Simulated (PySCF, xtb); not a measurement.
Al(H)3(HNMe2) (C₂H₁₀AlN), SMILES N(C)C.[AlH3] (of its parts, which are bonded in the computed structure), neutral, multiplicity 1.

GFN2-xTB (xtb) at its own geometry gives an orbital gap of 6.23 eV and a dipole moment of 5.26 D.

Coordinates come from a PBE0-D3(BJ)/def2-SVP optimisation. The structure was generated by enumeration; whether it is a known compound was not checked.

**Question.** What does PySCF with PBE/def2-TZVP give? (The exact figures need the calculation; the answer reports its results.)

**Answer.** gap 5.42 eV (levels -6.11 and -0.69 eV), dipole 5.22 D.
